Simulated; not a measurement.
Species: the uranium ion U3+. Configuration: [Rn] 5f3.

All-electron calculation, scalar-relativistic Kohn-Sham, exchange-only LDA, spin-polarised, spherical densities, point nucleus; open shells are filled with parallel spins first (spin-orbit coupling, left out, can overturn this in heavy ions). Program: a radial shooting solver on a logarithmic mesh with Libxc functionals.

Energy parts (Ry):
total: -55908.2526
kinetic: 65840.4487
electron-nucleus: -141517.3394
Hartree: 20664.0986
exchange: -895.4605

Orbitals (lengths in bohr, moments of r in powers of bohr; <r^-3> diverges for s and p1/2):
orbital,occ.,eigenvalue (Ry),<1/r>,<r^-3>,<r>,<r^2>
1s up,1,-8529.081,123.0,-,0.01364,0.0002615
1s down,1,-8529.081,123.0,-,0.01364,0.0002615
2s up,1,-1596.014,28.96,-,0.05730,0.003909
2s down,1,-1596.013,28.96,-,0.05730,0.003909
2p up,3,-1325.806,24.15,47500,0.05341,0.003498
2p down,3,-1325.805,24.15,47500,0.05341,0.003498
3s up,1,-404.0683,10.67,-,0.1479,0.02505
3s down,1,-404.0490,10.67,-,0.1479,0.02505
3p up,3,-329.1124,9.315,11520,0.1522,0.02688
3p down,3,-329.0926,9.315,11520,0.1522,0.02688
3d up,5,-264.2177,8.645,1280,0.1384,0.02238
3d down,5,-264.2018,8.646,1280,0.1384,0.02237
4s up,1,-104.0372,4.656,-,0.3203,0.1157
4s down,1,-104.0225,4.655,-,0.3203,0.1157
4p up,3,-79.56317,4.090,3029,0.3452,0.1353
4p down,3,-79.54955,4.090,3029,0.3452,0.1353
4d up,5,-54.99819,3.695,306.6,0.3583,0.1477
4d down,5,-54.98327,3.695,306.6,0.3582,0.1476
4f up,7,-28.94245,3.352,68.43,0.3548,0.1474
4f down,7,-28.92126,3.352,68.44,0.3547,0.1473
5s up,1,-24.37517,2.100,-,0.6670,0.4972
5s down,1,-24.30077,2.103,-,0.6661,0.4959
5p up,3,-16.80258,1.808,717.8,0.7520,0.6347
5p down,3,-16.70503,1.812,721.8,0.7506,0.6324
5d up,5,-8.86958,1.495,58.81,0.8850,0.8896
5d down,5,-8.74619,1.500,59.28,0.8829,0.8856
5f up,3,-1.84838,0.9362,5.677,1.413,2.421
5f down,0,-1.71384,0.9275,5.601,1.436,2.517
6s up,1,-5.14743,0.9010,-,1.463,2.386
6s down,1,-5.00645,0.8968,-,1.469,2.407
6p up,3,-3.30178,0.7241,120.6,1.782,3.558
6p down,3,-3.18541,0.7167,117.3,1.798,3.623
6d up,0,-1.59164,0.4939,6.066,2.553,7.368
6d down,0,-1.52050,0.4830,5.679,2.603,7.664
6f up,0,-0.62409,0.2425,0.4046,5.248,31.13
6f down,0,-0.60244,0.2346,0.3868,5.440,33.44
7s up,0,-1.56603,0.3886,-,3.271,11.87
7s down,0,-1.51760,0.3832,-,3.314,12.19
7p up,0,-1.12975,0.3141,23.87,4.046,18.21
7p down,0,-1.09386,0.3086,22.89,4.117,18.86

The highest occupied level is 5f up at -25.149 eV. For comparison, the ionisation energy in NIST's Atomic Spectra Database is 37 eV (measured). In exact Kohn-Sham theory the highest level is minus the ionisation energy, but local and semilocal functionals leave it too shallow, through self-interaction and a potential that decays too fast; potentials with the right tail come closer. Summed over all electrons, <r^2> = 52.32 bohr^2, which gives a Langevin (diamagnetic) susceptibility term of -41.4 x 10^-6 cm^3/mol.

Cost: the run behind this took 0.38 s (wall time) on one thread (processor not recorded).
